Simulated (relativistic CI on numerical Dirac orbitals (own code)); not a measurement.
Method of calculation: Dirac-Coulomb-Breit CI, KLI orbitals optimised for each configuration, model QED, unscaled Slater integrals (own radial code, finite nucleus).

CI space (outside the closed core [Kr] 4d10 4f14): 5s²5p⁶5d⁴, 5s²5p⁶5d³5f, 5s²5p⁵5d⁵, 5s²5p⁶5d³6s, 5s²5p⁶5d³5g, 5s5p⁶5d⁵, 5s²5p⁶5d³6p, 5s²5p⁵5d⁴5f, 5s²5p⁶5d²5f6s, 5s²5p⁶5d²6s6p, 5s²5p⁶5d³6d, 5s²5p⁵5d⁴5g, 5s5p⁶5d⁴5f, 5s²5p⁵5d⁴6s, 5s²5p⁶5d³7s, 5s²5p⁶5d³6f, 5s²5p⁶5d³7p, 5s²5p⁶5d³8s, 5s²5p⁶5d²5f², 5s²5p⁶5d5f³, 5s²5p⁶5d5f²6s, 5s²5p⁶5d5f²5g, 5s²5p⁶5d5f²6p, 5s²5p⁶5d²6s², 5s²5p⁶5d5f6s², 5s²5p⁶5d5g6s², 5s²5p⁶5d6s²6p, 5p⁶5d⁶, 5p⁵5d⁷, 5s²5p⁶5d²6p², 5s²5p⁶5d5f6p², 5s²5p⁶5d6s6p², 5s²5p⁶5d5g6p², 5s²5p⁶5d6p³. Double excitations out of closed p, d and f shells are left out; levels of such configurations are missing from the list, as are those of other unlisted configurations, and high levels can miss mixing partners. These lack a partner that the ground configuration has and come out too high: 5s²5p⁵5d⁴5f, 5s²5p⁶5d³6d, 5s²5p⁵5d⁴5g, 5s5p⁶5d⁴5f, 5s²5p⁵5d⁴6s.

At this charge energies of transitions that change n are usually good to better than 1 %, and those within a shell (Δn = 0) to a few per cent. Terms inside the open d or f shell come out 10 to 20 % too wide with unscaled integrals.

Outline of the computed level scheme of Pa XX. Lowest level of each configuration: 5s²5p⁶5d⁴ ³P0 at 0.000 eV; 5s²5p⁵5d⁵ ⁵D°4 at 103.349 eV; 5s²5p⁶5d³6s ⁵F1 at 111.800 eV.

Some strong electric-dipole decays among the lowest 45 levels: 5s²5p⁵5d⁵ ³D°1 → 5s²5p⁶5d⁴ ³P0 (4.2e+10 s⁻¹); 5s²5p⁵5d⁵ ⁵P°2 → 5s²5p⁶5d⁴ ⁵D1 (5.9e+09 s⁻¹).

LS names give the leading component of a level, which can be under half, so a name can repeat, a term be missing and a line seem to break the LS rules.

Cost: the run behind this needed 16 s (wall time) on one thread of Intel Xeon 6975P-C (Granite Rapids). The host was shared with other jobs, which can slow a run.
